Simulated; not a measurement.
Cartesian coordinates (Å):
```xyz
12

C     -1.7612    -0.5702    -0.2696
C     -0.9707     0.6935    -0.3860
Si     0.6861     0.9452    -0.0658
C      1.8785    -0.3627     0.5142
H     -2.5867    -0.4620     0.4428
H     -1.1528    -1.4143     0.0638
H     -2.2105    -0.8511    -1.2288
H     -1.5256     1.5690    -0.7188
H      1.2697     2.2938    -0.2494
H      2.6986    -0.4877    -0.1968
H      2.3141    -0.0948     1.4797
H      1.3670    -1.3207     0.6215
```
Charge 0, spin multiplicity 1.

All values below come from frozen-core CCSD(T)/cc-pVTZ // PBE0-D3(BJ)/def2-TZVP. The restricted HF reference is unstable towards unrestricted orbitals.

```yaml
HF energy: -407.19430 Ha
MP2 correlation energy: -0.64749 Ha
```

Problem. Estimate the CCSD correlation energy, the (T) correction, the total energy and the T1 diagnostic.

Solution. 
```json
{
 "CCSD correlation energy": "-0.69530 Ha",
 "(T) correction": "-0.02994 Ha",
 "CCSD(T) total energy": "-407.91954 Ha",
 "T1 diagnostic": "0.012"
}
```
